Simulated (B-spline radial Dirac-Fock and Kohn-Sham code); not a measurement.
**Magnetic form factor of the 5f shell of Es⁷⁺**

System: the Es⁷⁺ ion, configuration 1s2 2s2 2p6 3s2 3p6 3d10 4s2 4p6 4d10 4f14 5s2 5p6 5d10 5f6 6s2 6p6.

The run's input, task.json:

```json
{"items": [{
  "Z": 99,
  "q": 7,
  "cfg": [[1, 0, 2], [2, 0, 2], [2, 1, 6], [3, 0, 2], [3, 1, 6], [3, 2, 10], [4, 0, 2], [4, 1, 6], [4, 2, 10], [4, 3, 14], [5, 0, 2], [5, 1, 6], [5, 2, 10], [5, 3, 6], [6, 0, 2], [6, 1, 6]],
  "A": 252,
  "rrms": 5.8505,
  "do": ["scatter"],
  "s": [0.0, 0.05, 0.1, 0.15, 0.2, 0.25, 0.3, 0.35, 0.4, 0.45, 0.5, 0.6, 0.7, 0.8, 0.9, 1.0, 1.1, 1.2, 1.4, 1.6, 1.8, 2.0, 2.5, 3.0, 3.5, 4.0, 5.0, 6.0],
  "pz": [0, 0.1, 0.2, 0.3, 0.4, 0.5, 0.6, 0.8, 1.0, 1.2, 1.4, 1.6, 1.8, 2.0, 2.5, 3.0, 4.0, 5.0, 7.0, 10.0, 15.0, 20.0, 30.0, 40.0, 60.0, 100.0],
  "hv_scatter": [1000, 8047.8, 10000, 17479.3, 20000, 50000, 100000, 200000]
}]}
```

Launch: `python xray_run.py task.json out`

Method: relativistic Hartree-Fock (Dirac-Fock) wave functions, averaged over the configuration. Computed with a radial B-spline solver. ⟨j_K⟩ is the integral of the 5f radial density with the spherical Bessel function j_K(4πsr), s = sin θ/λ.

```csv
s (Å⁻¹),⟨j0⟩,⟨j2⟩,⟨j4⟩,⟨j6⟩
0,1.0000,0.0000,0.0000,0.0000
0.05,0.9805,0.0078,0.0000,0.0000
0.1,0.9243,0.0298,0.0004,0.0000
0.15,0.8376,0.0625,0.0018,0.0000
0.2,0.7294,0.1011,0.0051,0.0002
0.25,0.6099,0.1402,0.0110,0.0006
0.3,0.4888,0.1751,0.0199,0.0015
0.35,0.3742,0.2022,0.0315,0.0031
0.4,0.2719,0.2198,0.0451,0.0058
0.45,0.1851,0.2273,0.0597,0.0095
0.5,0.1151,0.2255,0.0742,0.0144
0.6,0.0231,0.1999,0.0990,0.0270
0.7,-0.0179,0.1576,0.1141,0.0414
0.8,-0.0261,0.1117,0.1180,0.0550
0.9,-0.0174,0.0708,0.1121,0.0655
1,-0.0026,0.0389,0.0995,0.0720
1.1,0.0119,0.0167,0.0832,0.0742
1.2,0.0230,0.0031,0.0659,0.0726
1.4,0.0329,-0.0055,0.0350,0.0613
1.6,0.0302,-0.0013,0.0138,0.0451
```

Radial moments of the shell: ⟨r²⟩ = 1.068, ⟨r⁴⟩ = 1.899, ⟨r⁶⟩ = 5.228 in powers of bohr.
